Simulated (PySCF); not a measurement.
Isomers of C4H10OS2Si, one GFN2-xTB conformer each. Single-point energies are computed at PBE0/pcSseg-1 (PySCF, gas phase, no added dispersion term), electronic only.

Task: Rank them by PBE0/pcSseg-1 energy, lowest first (kJ/mol).
A. `[CH3:1][O:2][CH2:3][SiH:4]1[S:5][CH2:6][CH2:7][S:8]1` with C1–O2–C3–Si4 -179°, O2–C3–Si4–S5 -136°, C3–Si4–S5–C6 -120°, Si4–S5–C6–C7 -32°, S5–C6–C7–S8 59°, C6–C7–S8–Si4 -50°
B. `[CH3:1][O:2][Si@H:3]([SH:4])[CH2:5][C:6]([CH3:7])=[S:8]` with C1–O2–Si3–S4 -51°, O2–Si3–S4–H -177°, O2–Si3–C5–C6 165°, Si3–C5–C6–C7 -102°

Result: B (0.0), A (31.4).

As drawn, the lower has an S–H bond, an Si–O bond and a C=S bond, which the higher lacks. GFN2-xTB itself gives, in the same order: 0.0, 52.7. Both levels put the same isomer lowest.

Task: Which frontier levels, dipoles and rotational constants go with these structures?

Result: 
```csv
SMILES,"HOMO (eV, PBE0/pcSseg-1)",LUMO (eV),dipole (D),"A, B, C (MHz)"
CO[Si@H](S)CC(C)=S,-6.32,-1.92,2.52,"1949, 680.0, 610.2"
COC[SiH]1SCCS1,-6.92,-0.28,1.28,"2309, 683.5, 560.4"
```

Task: As an exercise, what shares would exp(−E/RT) give at 1000 K from these electronic energies alone (no entropy, no degeneracies)?

Result: RT = 8.314 kJ/mol: CO[Si@H](S)CC(C)=S 97.8 %, COC[SiH]1SCCS1 2.2 %.

Cost: of two timed runs behind this (PBE0/pcSseg-1 NMR shielding; inputs of 18 atoms), the shorter took 39 s of wall time and the longer 53 s, on one thread of Arm Neoverse V1 or Intel Xeon Platinum 8488C. The hosts were shared, so the times are rough.
